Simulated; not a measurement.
Reactions of CH$_{5}$B$_{2}$ClO, SMILES `OCBBCl`.

Computed with an electronic-structure code on PBE0-D4/def2-TZVP structures; ΔE is electronic, products minus reactants. CBS: MP2 limit from def2 TZ/QZ plus the TZ coupled-cluster correction, frozen cores. This one scheme is used for every species. DFT in def2-TZVPP. Elements past krypton have def2 core potentials. For Sb, Se, Te outer-core shells are correlated without core-valence functions, which leaves a few kJ/mol of doubt a bond. Scalar relativity is left out up to krypton. Each species was taken in one conformer, which may not be the lowest. Close contacts that the SMILES don't draw, and that count in the energies: B···O 1.69 Å in `OCBBCl`; O···B 1.68 Å in `BCO`.

```json
{"reaction": "`OCBBCl` + `[Cl][SbH2]` → `OCBCl` + `Cl[BH][SbH2]`", "ωB97X-V (eV)": "-0.60", "B2PLYP (eV)": "-0.66"}
{"reaction": "`OCBBCl` + H₂Te → `OC[TeH]` + `BBCl`", "ωB97X-V (eV)": "0.39", "B2PLYP (eV)": "0.31"}
{"reaction": "`OCBBCl` + `OCC(F)(F)F` → `FC(F)(F)COBCl` + `BCO`", "ωB97X-V (eV)": "-1.52", "B2PLYP (eV)": "-1.58"}
{"reaction": "`OCBBCl` + NH₃ → `NBCl` + `BCO`", "ωB97X-V (eV)": "-1.56", "B2PLYP (eV)": "-1.61"}
{"reaction": "`OCBBCl` + `B[SeH]` → `ClBB[SeH]` + `BCO`", "ωB97X-V (eV)": "-0.02", "B2PLYP (eV)": "-0.03"}
{"reaction": "`OCBBCl` + `CCBO` → `CCB(O)BCl` + `BCO`", "ωB97X-V (eV)": "0.13", "B2PLYP (eV)": "0.14"}
```

**Question.** Give the CCSD(T)/CBS values in the same order. (Best estimate.)

**Answer.** The calculation gave: -0.67, 0.32, -1.52, -1.53, -0.03, 0.11 eV.

Largest T1 diagnostic: 0.015, for `Cl[BH][SbH2]`.

Wall-clock times of runs on species here (3 to 13 atoms): PBE0-D4/def2-TZVPP single point (16 runs), 0.25 to 5.5 s each on 2 to 4 threads, plus one NVIDIA H100 GPU for one of the runs; PBE0-D4/def2-TZVP vibrational analysis (14 runs), 1.5 s to 4 min each on 2 to 4 threads. They ran on various AMD EPYC and Arm Neoverse processors (where recorded). Some hosts and some GPUs were shared with other jobs. The program was a development build.
